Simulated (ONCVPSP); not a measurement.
**chromium ONCV: all-electron and pseudo phase curves**

chromium (Cr), optimised norm-conserving Vanderbilt (ONCV), made with ONCVPSP 4.0.1 (PBEsol, scalar-relativistic). Core [Ne], reference 3s2 3p6 3d5 4s1. Waves: 3s+4s: rc 1.80 bohr, ncon 4, nbas 8, qcut 6.6 1/bohr, 2 projectors; 3p: rc 1.10 bohr, ncon 3, nbas 7, qcut 12.2 1/bohr, 2 projectors, debl 1.6 Ha; 3d: rc 1.35 bohr, ncon 4, nbas 9, qcut 12.8 1/bohr, 1 projector. Local part: polynomial inside 0.70 bohr (lpopt 2, dvloc0 0 Ha). Core correction: none.

In the p channel the program set the typed energies aside and used -1.666, 0.250 Ha.

The phase is arctan(r·R′/R) of the radial function R(r), unwrapped; energies in Ha, scanned from -4 to 5 Ha. A pole is an energy at which the radial function vanishes at the test radius. The pseudo phase is shifted by a multiple of π to meet the all-electron one at the reference energy, and phase errors are pseudo minus all-electron; the curves can meet again beyond the range given. Levels narrower than the energy grid can be missing from the lists of poles.

For each channel, where are the poles, and over which energies does the pseudopotential scatter like the atom?

```tsv
channel	radius (bohr)	reference energy (Ha)	poles, all-electron	poles, pseudo	unbroken range about the reference energy with phases within 0.05 rad	phase error 1 Ha above the reference energy (rad)
s	1.83	-0.15	-2.58, 3.97	-2.58, 3.80	the whole range	-0.002
p	1.11	-1.67	1.07	1.07	the whole range	-0.000
d	1.37	-0.11	1.09	1.12	below 2.8	+0.004
```

Phases in the s channel:

| E (Ha) | all-electron | pseudo |
| --- | --- | --- |
| -3.98 | 1.254 | 1.254 |
| -3.74 | 1.222 | 1.222 |
| -3.50 | 1.169 | 1.169 |
| -3.26 | 1.065 | 1.064 |
| -3.02 | 0.694 | 0.693 |
| -2.78 | -1.117 | -1.117 |
| -2.54 | -1.607 | -1.607 |
| -2.30 | -1.734 | -1.734 |
| -2.06 | -1.804 | -1.804 |
| -1.82 | -1.857 | -1.857 |
| -1.58 | -1.907 | -1.908 |
| -1.34 | -1.962 | -1.962 |
| -1.10 | -2.025 | -2.025 |
| -0.86 | -2.105 | -2.105 |
| -0.62 | -2.212 | -2.212 |
| -0.38 | -2.364 | -2.364 |
| -0.14 | -2.588 | -2.588 |
| 0.10 | -2.911 | -2.911 |
| 0.34 | -3.313 | -3.313 |
| 0.58 | -3.691 | -3.692 |
| 0.82 | -3.971 | -3.973 |
| 1.06 | -4.161 | -4.163 |
| 1.30 | -4.290 | -4.292 |
| 1.54 | -4.381 | -4.384 |
| 1.78 | -4.449 | -4.452 |
| 2.02 | -4.502 | -4.505 |
| 2.26 | -4.543 | -4.547 |
| 2.50 | -4.577 | -4.582 |
| 2.74 | -4.606 | -4.612 |
| 2.98 | -4.632 | -4.638 |
| 3.22 | -4.654 | -4.661 |
| 3.46 | -4.674 | -4.683 |
| 3.70 | -4.693 | -4.704 |
| 3.94 | -4.710 | -4.724 |
| 4.18 | -4.727 | -4.744 |
| 4.42 | -4.744 | -4.766 |
| 4.66 | -4.760 | -4.790 |
| 4.90 | -4.777 | -4.817 |

Timing: the ONCVPSP run behind this took 2.5 s of wall time on one thread (processor not recorded).
